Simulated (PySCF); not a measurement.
Compound: C6H15GaO.
Cartesian coordinates in Å at the PBE0-D3(BJ)/def2-SVP level; atoms count from 1:
```
atom  x, y, z in Å
C1    -2.4739    1.1821    0.0773
C2    -1.4382    0.3777   -0.6902
C3    -0.7956   -0.7504    0.1173
C4     0.1792   -1.5981   -0.7373
C5     1.5370   -1.4396   -0.0576
O6     1.4232   -0.2464    0.7177
Ga7    2.3547    1.5218    0.0030
C8     0.1006   -0.2452    1.2531
H9    -2.0385    1.6853    0.9549
H10   -3.2964    0.5412    0.4347
H11   -2.9143    1.9661   -0.5560
H12   -0.6412    1.0425   -1.0669
H13   -1.9081   -0.0667   -1.5840
H14   -1.5936   -1.3834    0.5388
H15    0.2152   -1.2057   -1.7639
H16   -0.1196   -2.6539   -0.7951
H17    1.7606   -2.2753    0.6274
H18    2.3805   -1.3116   -0.7484
H19    1.4624    2.5366    0.8261
H20    2.0083    1.3110   -1.5325
H21    3.8353    1.2279    0.4638
H22    0.0821   -0.9229    2.1238
H23   -0.1172    0.7758    1.5911
```

Computed with PySCF at PBE0/pcSseg-1, non-relativistic, on one gas-phase PBE0-D3(BJ)/def2-SVP geometry that isn't relaxed in the solvent. The solvent is an IEF-PCM continuum (cavity from Bondi-type radii × 1.2). Only the electrostatic response of the medium enters. Spin–orbit coupling is left out although an atom past zinc is present.

Gas phase at PBE0/pcSseg-1: HOMO -7.46 eV, LUMO 0.33 eV, dipole 4.78 D.

Question: What does the continuum do to the energy, the frontier levels and the dipole at PBE0/pcSseg-1 in chloroform?

Answer: 
| solvent | ε | E(solvent) − E(gas) (kJ/mol) | polarisation term (kJ/mol) | distortion of the solute (kJ/mol) | HOMO (eV) | LUMO (eV) | dipole (D) |
| --- | --- | --- | --- | --- | --- | --- | --- |
| chloroform | 4.711 | -17.68 | -19.65 | 1.97 | -7.74 | 0.26 | 5.57 |

The first energy column is the sum of the next two and covers electrostatics alone.

Question: Which radius a makes the point-dipole formula ΔE = −[(ε − 1)/(2ε + 1)]·μ²/a³ give the value in chloroform, with the gas-phase dipole?

Answer: μ = 1.879 au and |ΔE| = 0.00673 Eh give a = 3.02 Å; the farthest nucleus lies 4.05 Å from the centroid of the nuclei, so such a sphere wouldn't even hold the nuclei. The formula assumes a rigid point dipole at the centre of a sphere.

Question: Give the dipole vector in the frame of the coordinates (D, pointing from negative to positive charge), gas and chloroform.

Answer: Gas (-3.11, -3.61, 0.30), solvent (-3.55, -4.27, 0.42). Its length changes by +17 % and its direction by 1°.

Question: Which IAO charges (PBE0/pcSseg-1) respond most in chloroform (means over atoms taken as equivalent)?

Answer: 
```tsv
atoms	environment	gas (e)	solvent (e)	change
Ga7	gallium bonded to O and 3 H	+0.258	+0.279	+0.021
H19/H20/H21	hydrogen on gallium	-0.161	-0.173	-0.012
H22	methylene hydrogen	+0.137	+0.146	+0.009
H17	methylene hydrogen	+0.138	+0.146	+0.008
H12	methylene hydrogen	+0.140	+0.132	-0.008
O6	oxygen bonded to 2 C and Ga	-0.312	-0.319	-0.007
H14	methine hydrogen	+0.132	+0.139	+0.007
H16	methylene hydrogen	+0.146	+0.152	+0.006
C1	methyl carbon	-0.409	-0.412	-0.003
H13	methylene hydrogen	+0.131	+0.134	+0.003
C5	sp3 carbon bound to oxygen	-0.056	-0.058	-0.002
C8	sp3 carbon bound to oxygen	-0.060	-0.062	-0.002
```

Question: Which Mayer bond orders change most in chloroform?

Answer: 
```json
{"bond": "O6–Ga7", "length (Å)": "2.123", "gas": "0.212", "solvent": "0.235", "change": "+0.023"}
{"bond": "Ga7–H21", "length (Å)": "1.578", "gas": "0.947", "solvent": "0.932", "change": "-0.015"}
{"bond": "C5–O6", "length (Å)": "1.427", "gas": "0.837", "solvent": "0.826", "change": "-0.011"}
{"bond": "O6–C8", "length (Å)": "1.427", "gas": "0.836", "solvent": "0.825", "change": "-0.011"}
{"bond": "Ga7–H19", "length (Å)": "1.582", "gas": "0.929", "solvent": "0.922", "change": "-0.007"}
{"bond": "Ga7–H20", "length (Å)": "1.588", "gas": "0.924", "solvent": "0.918", "change": "-0.006"}
{"bond": "C2–H12", "length (Å)": "1.104", "gas": "0.926", "solvent": "0.929", "change": "+0.003"}
{"bond": "C5–H17", "length (Å)": "1.103", "gas": "0.946", "solvent": "0.943", "change": "-0.003"}
```

Question: How do the nuclear quadrupole coupling constants eQVzz/h respond in chloroform?

Answer: 
```csv
nucleus,Q (barn),gas (MHz),solvent (MHz),η gas,η solvent
17O at O6,-0.0256,12.06,11.93,0.68,0.66
69Ga at Ga7,0.171,126.50,121.33,0.05,0.04
```

Run times: of two timed runs behind this (PBE0/pcSseg-1 NMR shielding; inputs of 23 atoms), the shorter took 63 s of wall time and the longer 73 s, on one thread of Arm Neoverse V2. The hosts were shared with other jobs.
